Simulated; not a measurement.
Values are calculated unless marked as measured or tabulated.
Mn+, 24 electrons, occupied as [Ar] 3d5 4s1 (the NIST ground configuration). Level of theory: Dirac Kohn-Sham, AM05, spin-unpolarised, spherical densities, finite nucleus; open shells fill j = l - 1/2 first; Fermi nuclear charge, rms radius 3.7057 fm (a radial shooting solver on a logarithmic mesh with Libxc functionals).

Unscreened Slater integrals over Kohn-Sham orbitals (cm^-1). Large and small components are both included.

\begin{tabular}{lr}
integral & value \\ \hline
F0(4s1/2,4s1/2) & 70639 \\
F0(4s1/2,3d5/2) & 88341 \\
G2(4s1/2,3d5/2) & 12354 \\
F0(4s1/2,3d3/2) & 88395 \\
G2(4s1/2,3d3/2) & 12246 \\
F0(4s1/2,3p3/2) & 90960 \\
G1(4s1/2,3p3/2) & 5551.2 \\
F0(3d5/2,3d5/2) & 173020 \\
F2(3d5/2,3d5/2) & 78189 \\
F4(3d5/2,3d5/2) & 48296 \\
F0(3d5/2,3d3/2) & 173410 \\
F2(3d5/2,3d3/2) & 78371 \\
G2(3d5/2,3d3/2) & 78321 \\
G4(3d5/2,3d3/2) & 48382 \\
F0(3d5/2,3p3/2) & 192610 \\
F2(3d5/2,3p3/2) & 89396 \\
G1(3d5/2,3p3/2) & 110990 \\
G3(3d5/2,3p3/2) & 66717 \\
F0(3d3/2,3d3/2) & 173800 \\
F2(3d3/2,3d3/2) & 78556 \\
F0(3d3/2,3p3/2) & 193100 \\
F2(3d3/2,3p3/2) & 89660 \\
G1(3d3/2,3p3/2) & 111290 \\
G3(3d3/2,3p3/2) & 66906 \\
F0(3p3/2,3p3/2) & 218480 \\
F2(3p3/2,3p3/2) & 109060 \\
\end{tabular}

Time and hardware: the calculation behind this needed 0.1 s of wall time on one thread (processor not recorded).
